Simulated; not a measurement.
All-electron atom: Ga I in [Ar] 3d10 4s2 4p1 (the NIST ground configuration).

Calculated with a radial shooting solver on a logarithmic mesh with Libxc functionals: Dirac Kohn-Sham, PBE, spin-unpolarised, spherical densities, finite nucleus; open shells fill j = l - 1/2 first; Fermi nuclear charge, rms radius 3.9973 fm.

Energy parts (Ry):
| part | energy |
|---|---|
| total | -3888.02179 |
| kinetic | 3965.21107 |
| electron-nucleus | -9381.46574 |
| Hartree | 1679.31312 |
| exchange-correlation | -151.08023 |

Orbitals (lengths in bohr, moments of r in powers of bohr; <r^-3> diverges for s and p1/2):
| orbital | occ. | eigenvalue (Ry) | <r^-3> |
|---|---|---|---|
| 1s1/2 | 2 | -751.6602 | - |
| 2s1/2 | 2 | -92.73726 | - |
| 2p1/2 | 2 | -82.09164 | - |
| 2p3/2 | 4 | -80.05910 | 860.5 |
| 3s1/2 | 2 | -10.87824 | - |
| 3p1/2 | 2 | -7.43817 | - |
| 3p3/2 | 4 | -7.17167 | 113.7 |
| 3d3/2 | 4 | -1.42271 | 11.91 |
| 3d5/2 | 6 | -1.38879 | 11.57 |
| 4s1/2 | 2 | -0.65411 | - |
| 4p1/2 | 1 | -0.19274 | - |
| 4p3/2 | 0 | -0.18430 | 3.613 |

The highest occupied level is 4p1/2 at -2.622 eV. The electron density at the nucleus is 2.825e+04 e/bohr^3.

Run time: the run behind this needed 0.17 s of wall time on one thread (processor not recorded).
